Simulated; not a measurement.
Reactions of C3H8Cl2GaN (`CC(C)[NH][Ga]([Cl])[Cl]`).

Isolated molecules relaxed with PBE0-D4/def2-TZVP; ΔE leaves out vibrations. CCSD(T)/CBS is the MP2 limit (def2-TZVPP, def2-QZVPP) plus CCSD(T) − MP2 in def2-TZVPP, frozen cores. This one scheme is used for every species, atoms too. Functionals use def2-TZVPP. No spin–orbit coupling; open shells (•) take unrestricted orbitals. Spin–orbit coupling would lower the free atoms: a little for C, Cl; clearly for Ga. def2 core potentials past Kr. Bonds to Br, Ga, In, Se are less sure, by a few kJ/mol each and by 10 to 20 or more in all where they break to atoms, as the def2 sets lack core-valence functions. Scalar relativity is left out up to krypton. Each species was taken in one conformer, which may not be the lowest.

| reaction | ωB97X-V (kJ/mol) | PBE0-D4 (kJ/mol) | ωB97M-V (kJ/mol) | r2SCAN-D4 (kJ/mol) |
| --- | --- | --- | --- | --- |
| `CC(C)[NH][Ga]([Cl])[Cl]` + `[F][GaH][Cl]` → `[Cl][Ga]([Cl])[Cl]` + `CC(C)[NH][GaH][F]` | 12 | 10 | 11 | 10 |
| `CC(C)[NH][Ga]([Cl])[Cl]` + NH₃ → `[NH2][Ga]([Cl])[Cl]` + `CC(C)N` | 3 | 5 | 3 | 5 |
| `CC(C)[NH][Ga]([Cl])[Cl]` + HCl → `[Cl][Ga]([Cl])[Cl]` + `CC(C)N` | -62 | -63 | -63 | -64 |
| `CC(C)[NH][Ga]([Cl])[Cl]` + SiH₄ → `CC(C)[SiH3]` + `[NH2][Ga]([Cl])[Cl]` | -41 | -44 | -45 | -44 |
| `CC(C)[NH][Ga]([Cl])[Cl]` → 3 C• + 2 Cl• + Ga• + 8 H• + N• | 5535 | 5544 | 5525 | 5530 |
| `CC(C)[NH][Ga]([Cl])[Cl]` + `C=CC` → `C=C(C)C(C)C` + `[NH2][Ga]([Cl])[Cl]` | -31 | -31 | -33 | -31 |
| `CC(C)[NH][Ga]([Cl])[Cl]` + CH₃OH → `C[O][Ga]([Cl])[Cl]` + `CC(C)N` | -6 | -2 | -5 | -7 |
| `CC(C)[NH][Ga]([Cl])[Cl]` + HBr → `[Cl][Ga]([Cl])[Br]` + `CC(C)N` | -72 | -76 | -74 | -75 |
| `CC(C)[NH][Ga]([Cl])[Cl]` + H₂Se → `[Cl][Ga]([Cl])[SeH]` + `CC(C)N` | -55 | -63 | -58 | -61 |
| `CC(C)[NH][Ga]([Cl])[Cl]` + `[F][InH][Cl]` → `[F][Ga]([Cl])[Cl]` + `CC(C)[NH][InH][Cl]` | 20 | 20 | 18 | 18 |

(1) Give the CCSD(T)/CBS values in the same order. (Best estimate.)

Largest T1 diagnostic: 0.015, for `[F][InH][Cl]`.

## Answers

(1) Computed: 11, 7, -53, -42, 5523, -32, 0, -66, -54, 19 kJ/mol.

Wall times of runs on species here (2 to 18 atoms): PBE0-D4/def2-TZVPP single point (21 runs), 0.2 to 13 s each on 2 to 4 threads, plus one NVIDIA H100 GPU for 4 of the runs; PBE0-D4/def2-TZVP vibrational analysis (18 runs), 1.5 s to 4.8 min each on 2 to 4 threads, plus one NVIDIA H100 GPU for one of the runs. They ran on various AMD EPYC, Arm Neoverse and Intel Xeon processors (where recorded). Some hosts and some GPUs were shared, and the program was a development build.
